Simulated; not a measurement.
## Abstraction of F: CH3F + C2H2I → CH3 + C2H2FI

Species: CH3F (fluoromethane) `CF`, singlet; C2H2I `[H]/[C]=C\I`, doublet; CH3 (methyl radical) `[CH3]`, doublet; C2H2FI `F/C=C/I`, singlet. A radical takes F: the energy is the difference in strength between two C–F bonds in different surroundings.

Shapes, held fixed at every level: PBE0-D4/def2-TZVP. Programs: an electronic-structure code. The zero-point and thermal change to 298 K, harmonic and unscaled (PBE0-D4/def2-TZVP), is -5.5 kJ/mol.

```tsv
level	kind	ΔH(298 K) (kJ/mol)
HF/def2-SVP	Hartree–Fock	-29.6
HF/def2-TZVPP	Hartree–Fock	-30.0
SPW92/def2-TZVPP	LDA	-31.8
PBE-D4/def2-TZVPP	GGA	-31.1
B3LYP-D4/def2-TZVPP	global hybrid	-30.9
wB97M-V/def2-TZVPP	range-separated hybrid	-38.6
wB97X-V/def2-TZVPP	range-separated hybrid	-38.7
B2PLYP/def2-TZVPP	double hybrid	-34.7
```

B2PLYP/def2-TZVPP gives ΔH(298 K) = -34.7 kJ/mol; the levels span -38.7 to -29.6. The median of the levels is -31.4. No measured value is set beside it here. Spin contamination: C2H2I (⟨S²⟩ up to 0.98). Open shells run unrestricted unless RO is named. For atoms past krypton def2 sets carry core potentials with scalar relativity. Correlated rows may include outer-core shells of I, which these sets cover unevenly.

Time and hardware: 36 timed runs behind this (inputs of 4 to 6 atoms) took 0.25 to 87 s of wall time each (median 2.1 s), on 2 threads (processor not recorded). Of these: PBE-D4/def2-TZVPP single point (4 runs), 0.45 to 2.2 s each; PBE0-D4/def2-TZVP vibrational analysis (4 runs), 3.1 to 81 s each. The times give a sense of scale, and aren't a controlled comparison. The program was a development build.
